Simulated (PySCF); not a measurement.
Compound: Ru(C5H4Me)(CO)2(OH), C8H8O3Ru (singlet state).
Structure used (PBE0-D3(BJ)/def2-SVP), in Å, numbered top down from 1:
```xyz
20
C8H8O3Ru angstrom
Ru     0.512   -0.035   -0.814
C     -0.770    0.049    1.061
C     -2.257    0.174    1.107
C     -0.015   -1.154    1.097
C      1.372   -0.852    1.106
C      1.495    0.581    1.083
C      0.187    1.132    1.052
H     -2.596    1.087    0.596
H     -2.614    0.219    2.148
H     -2.736   -0.686    0.620
H     -0.437   -2.155    1.019
H      2.188   -1.572    1.137
H      2.426    1.145    1.108
H     -0.059    2.193    1.054
C      2.019    0.136   -1.883
O      2.982    0.270   -2.491
C     -0.489    1.057   -1.925
O     -1.130    1.767   -2.560
O     -0.122   -1.723   -1.731
H     -0.094   -1.619   -2.687
```

The calculation used PySCF 2.14.0, PBE0-D3(BJ)/def2-SVP geometry optimisation, gas phase, def2 core potentials past Kr.

Question: Which atoms are bound to Ru1, and at what distances?

Answer: 8 atoms: C17 1.852 Å, C15 1.855 Å, O19 2.023 Å, C6 2.223 Å, C7 2.224 Å, C5 2.257 Å, C2 2.274 Å, C4 2.276 Å. The nearest atom not counted as bound is H20, at 2.53 Å.

Question: List the angles at Ru1, the widest 15.

Answer: 
| angle | degrees | distance of the outer atoms (Å) |
| --- | --- | --- |
| C2–Ru1–C15 | 158.4 | 4.06 |
| C5–Ru1–C17 | 158.4 | 4.04 |
| C7–Ru1–O19 | 140.5 | 4.00 |
| C6–Ru1–O19 | 139.1 | 3.98 |
| C4–Ru1–C15 | 135.8 | 3.83 |
| C4–Ru1–C17 | 131.9 | 3.77 |
| C6–Ru1–C17 | 126.0 | 3.63 |
| C7–Ru1–C15 | 123.6 | 3.60 |
| C2–Ru1–O19 | 103.2 | 3.37 |
| C5–Ru1–C15 | 102.3 | 3.21 |
| C5–Ru1–O19 | 101.7 | 3.32 |
| C2–Ru1–C17 | 99.7 | 3.16 |
| C7–Ru1–C17 | 96.6 | 3.05 |
| C6–Ru1–C15 | 96.1 | 3.04 |
| C15–Ru1–O19 | 94.0 | 2.84 |

Question: Describe the arrangement about Ru1 in numbers.

Answer: Angles from 36.4° to 158.4°. Some of the bound atoms are bonded to each other. The Ru–C distances aren't all alike: 1.852 to 2.276 Å.

Question: What are the other bond lengths?

Answer: C2–C3 1.493 Å; C2–C4 1.421 Å; C2–C7 1.445 Å; C4–C5, C6–C7 1.420 Å; C5–C6 1.438 Å; C15–O16, C17–O18 1.148 Å. (A selection.)

Question: Give some angles away from the centre.

Answer: Ru1–C2–C3 126.2°, Ru1–C2–C4 71.9°, Ru1–C2–C7 69.4°, C3–C2–C4 126.8°, C4–C2–C7 106.4°, Ru1–C4–C2 71.7°, Ru1–C4–C5 71.0°, C2–C4–C5 109.8°, Ru1–C5–C4 72.5°, Ru1–C5–C6 70.0°.

Question: What are the rotational constants (commonest isotopes, rigid rotor)?

Answer: A = 1096, B = 795.9, C = 635.6 MHz: an asymmetric top.

Point group: C1 (no symmetry element, even within 0.4 Å). Charge 0, singlet. Not checked by PBE0-D3(BJ)/def2-SVP frequencies.

Time: 10 min; peak memory 1.5 GiB. Hardware: one thread, Arm Neoverse V2 (aarch64), no GPU, shared host with 32 logical CPUs at a one-minute load of 17. These figures are those of the optimisation.
